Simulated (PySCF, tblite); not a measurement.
Isomers of C7H6FO (doublet state), one GFN2-xTB conformer each. Single-point energies are computed at B3LYP/pcH-1 (PySCF, gas phase, no added dispersion term), electronic only. GFN2-xTB treats the open shell by occupation alone, and not every SCF solution was tested for stability.

Question: Rank them by B3LYP/pcH-1 energy, lowest first (kcal/mol).
A. `[OH:1][CH:2][c:3]1[cH:4][cH:5][cH:6][cH:7][c:8]1[F:9]` (doublet state) with H–O1–C2–C3 0°, O1–C2–C3–C4 180°
B. `[O:1]=[CH:2][C:3]1=[CH:4][CH:5]=[CH:6][CH2:7][C:8]1[F:9]` (doublet state) with O1–C2–C3–C4 0°
C. `[O:1]=[CH:2][C:3]1=[CH:4][CH:5][CH2:6][CH:7]=[C:8]1[F:9]` (doublet state) with O1–C2–C3–C4 0°
D. `[O:1]=[CH:2][C:3]1=[CH:4][CH:5]=[CH:6][CH:7][C@@H:8]1[F:9]` (doublet state) with O1–C2–C3–C4 -1°
E. `[H]/[C:1]=[C:2]([CH:3]=[O:4])/[C:5]([CH:6]=[CH2:7])=[CH:8]\[F:9]` (doublet state) with C1–C2–C3–O4 46°, C1–C2–C5–C6 13°, C2–C5–C6–C7 -5°

Answer: A (0.0), C (10.0), B (13.6), D (14.7), E (79.9).

As drawn, the lowest has an O–H bond, which the highest lacks. Neighbours under 5.0 kcal/mol apart (O=CC1=C[CH]CC=C1F and O=CC1=CC=CC[C]1F; O=CC1=CC=CC[C]1F and O=CC1=CC=C[CH][C@@H]1F) can change places with a better method, another conformer or zero-point energy. GFN2-xTB itself gives, in the same order: 0.0, 13.7, 19.9, 20.6, 91.3. Both levels put the same isomer lowest; measured from each level's own lowest isomer, the values differ by up to 11.4 kcal/mol ([H]/[C]=C(C=O)/C(C=C)=C\F: 91.3 against 79.9).

Question: What happens when harmonic zero-point energies from GFN2-xTB frequencies are added?

Answer: 
| SMILES | ZPE (kcal/mol) | electronic (kcal/mol) | with ZPE (kcal/mol) |
| --- | --- | --- | --- |
| O[CH]c1ccccc1F | 68.1 | 0.0 | 0.0 |
| O=CC1=C[CH]CC=C1F | 67.2 | 10.0 | 9.1 |
| O=CC1=CC=CC[C]1F | 67.0 | 13.6 | 12.5 |
| O=CC1=CC=C[CH][C@@H]1F | 67.1 | 14.7 | 13.6 |
| [H]/[C]=C(C=O)/C(C=C)=C\F | 64.1 | 79.9 | 75.8 |

The zero-point energies span 4.0 kcal/mol. The order is unchanged.

Wall time of the runs with 15 atoms in the input: PySCF (5 runs), 66 s to 1.9 min each. They ran on one thread of various Arm Neoverse and Intel Xeon processors. Each time covers all that its run computed. The hosts were shared, so the times are rough.
